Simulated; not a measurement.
The neptunium ion Np21+, 72 electrons, occupied as [Xe] 4f14 5d4. Calculated with a radial shooting solver on a logarithmic mesh with Libxc functionals: Dirac Kohn-Sham, PBE, spin-unpolarised, spherical densities, finite nucleus; open shells fill j = l - 1/2 first; Fermi nuclear charge, rms radius 5.7436 fm.

Spin-orbit splittings of the eigenvalues, e(l+1/2) - e(l-1/2), with zeta = 2 splitting/(2l+1) and mean radii in bohr:

shell  occ.  splitting (eV)  zeta (eV)  <r> j=l-1/2  <r> j=l+1/2
2p        6            4039       2693      0.04494      0.05530
3p        6           934.3      622.9       0.1358       0.1544
3d       10           188.6      75.46       0.1331       0.1385
4p        6           246.7      164.5       0.3116       0.3478
4d       10           45.51      18.20       0.3434       0.3541
4f       14           12.13      3.465       0.3401       0.3452
5p        6           66.91      44.60       0.6493       0.7115
5d        4           11.57      4.627       0.7572       0.7747

Run time: the calculation behind this needed 0.19 s of wall time on one thread (processor not recorded).
